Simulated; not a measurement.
Gas-phase electronic energies from the program, PBE0-D4/def2-TZVP geometries. CBS: MP2 limit from def2 TZ/QZ plus the TZ coupled-cluster correction, frozen cores. DFT in def2-TZVPP. Each species was taken in one conformer, which may not be the lowest.

Consider the formal exchange of groups at the Al–Si bond: `[OH][Al]([OH])[SiH3]` + `C=CNC` → `C=[CH][Al]([OH])[OH]` + `CN[SiH3]`.

`[OH][Al]([OH])[SiH3]`:

Cartesian coordinates in Å:
```
O 1.917 0.619 0.665
Al 0.373 0.586 -0.031
O -0.350 1.921 -0.781
Si -0.901 -1.484 0.064
H 2.509 1.368 0.702
H 0.024 2.795 -0.881
H -1.999 -1.375 1.065
H -0.046 -2.640 0.450
H -1.526 -1.790 -1.253
```

`C=CNC`:

Z-matrix (Å, degrees):
```
C
N 1 1.442
H 1 1.092 2 109.3
H 1 1.099 2 113.8 3 -120.7
H 1 1.091 2 109.7 3 117.7
C 2 1.375 1 119.3 3 50.6
H 2 1.009 1 114.4 3 -169.0
C 6 1.334 2 127.0 1 151.7
H 6 1.088 2 113.2 1 -31.2
H 8 1.085 6 122.1 2 -3.4
H 8 1.081 6 120.2 2 175.0
```

`C=[CH][Al]([OH])[OH]`:

Z-matrix (Å, degrees):
```
C
C 1 1.334
H 1 1.088 2 122.3
H 1 1.088 2 122.8 3 180.0
Al 2 1.931 1 122.8 3 -0.1
H 2 1.090 1 116.7 3 -179.9
O 5 1.692 2 118.6 1 -178.3
O 5 1.696 2 123.5 1 1.6
H 7 0.956 5 122.8 2 179.9
H 8 0.954 5 125.1 2 0.1
```

`CN[SiH3]`:

```xyz
10

C    -0.983    0.633   -0.765
N    -0.323   -0.530   -0.212
Si    1.010   -0.426    0.862
H    -2.018    0.404   -1.034
H    -1.018    1.425   -0.011
H    -0.485    1.046   -1.652
H    -0.389   -1.347   -0.797
H     0.620    0.420    2.023
H     2.249    0.183    0.287
H     1.337   -1.808    1.299
```

CCSD(T)/CBS gives -0.79 eV.

(1) Another level gave -0.68 eV. Which?
A. r2SCAN/def2-TZVPP
B. B2PLYP/def2-TZVPP
C. ωB97X-V/def2-TZVPP
D. ωB97M-V/def2-TZVPP

Largest T1 diagnostic among the species: 0.013.

## Answers

(1) C. ωB97X-V -0.68, ωB97M-V -0.78, B2PLYP -0.74, r2SCAN -0.61 eV.

From PBE to PBE0 (25 % exact exchange), in def2-TZVPP and without D4, ΔE moves by −0.10 eV. In def2-TZVPP, CCSD(T) changes the Hartree–Fock value by +0.12 eV (the triples alone add +0.03 eV) and MP2 changes it by +0.04 eV.

CCSD(T)/CBS has its own doubt, a few kJ/mol and more with outer-core shells, so smaller differences from it don't rank the levels.

Wall-clock times of runs on species here (9 to 11 atoms): PBE0-D4/def2-TZVPP single point (4 runs), 2.5 to 5.5 s each on 2 to 4 threads; wB97X-V/def2-TZVPP single point (4 runs), 7 to 12 s each on 2 to 4 threads; B97M-V/def2-TZVPP single point (3 runs), 11 to 12 s each on 2 threads; PBE0-D4/def2-TZVP relaxation (4 runs), 22 to 33 s each on 2 to 4 threads; CCSD(T)/def2-TZVPP single point (4 runs), 53 s to 1.9 min each on 2 to 4 threads; PBE0-D4/def2-TZVP vibrational analysis (3 runs), 2.2 to 2.8 min each on 2 threads. The processor was Arm Neoverse V1 (where recorded). Some hosts were shared, so the times are rough. The program was a development build.
